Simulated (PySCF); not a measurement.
**Frontier levels across methods**

Compound: C5H4OS.
Structure used (PBE0-D3(BJ)/def2-SVP), in Å, numbered top down from 1:
```
atom  x, y, z in Å
O1    -2.674    0.504    0.600
C2    -1.844   -0.295    0.242
C3    -0.414    0.004    0.072
C4     0.576   -0.940   -0.340
C5     1.825   -0.388   -0.411
S6     1.799    1.278    0.024
C7     0.121    1.255    0.304
H8    -2.127   -1.354    0.008
H9     0.361   -1.984   -0.573
H10    2.761   -0.867   -0.693
H11   -0.425    2.141    0.626
```

Basis pcSseg-1 throughout (PySCF), one geometry. The structure is a single PBE0-D3(BJ)/def2-SVP conformer in the gas phase; no vibrational or solvent corrections.

Problem. How do the orbital energies, the gap and the dipole change with the method?

Solution. 
| method | kind | HOMO (eV) | LUMO (eV) | gap (eV) | μ (D) | SCF cycles |
| --- | --- | --- | --- | --- | --- | --- |
| BP86 | GGA | -6.00 | -2.79 | 3.20 | 3.15 | 18 |
| KT2 | GGA | -6.08 | -2.65 | 3.43 | 3.11 | 18 |
| B97-2 | global hybrid | -7.19 | -1.85 | 5.34 | 3.18 | 15 |
| PBE0 | global hybrid | -7.44 | -1.80 | 5.64 | 3.18 | 14 |
| mPW1PW91 | global hybrid | -7.46 | -1.82 | 5.64 | 3.20 | 14 |
| BHandHLYP | global hybrid | -8.24 | -0.73 | 7.51 | 3.28 | 14 |
| CAM-B3LYP | range-separated hybrid | -8.63 | -0.65 | 7.98 | 3.17 | 14 |
| HF | Hartree–Fock | -9.43 | 1.88 | 11.31 | 3.38 | 13 |
| LC-wPBE | range-separated hybrid | -9.99 | 0.38 | 10.37 | 3.07 | 15 |

The HOMO spans 4.00 eV, from BP86 down to LC-wPBE, and the gap runs from 3.20 eV (BP86) to 11.31 eV (HF). Over the methods BP86 (0 %), KT2 (0 %), B97-2 (21 %), PBE0 (25 %), mPW1PW91 (25 %), BHandHLYP (50 %), HF (100 %), a straight line through the gap against the share of exact exchange rises by 0.79 eV for each 10 % (correlation coefficient 0.998). The dipole ranges from 3.07 D (LC-wPBE) to 3.38 D (HF). This basis has no diffuse functions.

The vertical ΔSCF ionisation energy at PBE0/def2-SVPD is 9.35 eV; −ε(HOMO) comes closest to it with HF (9.43 eV).

Timing: 10 timed runs behind this (inputs of 11 atoms) took 4.7 s to 3.8 min of wall time each (median 14 s), on one thread (processor not recorded). Among them: HF/pcSseg-1 NMR shielding, 4.7 s; B97-2/pcSseg-1 NMR shielding, 9.4 s; CAM-B3LYP/pcSseg-1 NMR shielding, 13 s; BP86/pcSseg-1 NMR shielding, 16 s; PBE0/pcSseg-1 NMR shielding, 22 s; TDDFT PBE0/def2-SVPD, 3.8 min. The times give a sense of scale, and aren't a controlled comparison.
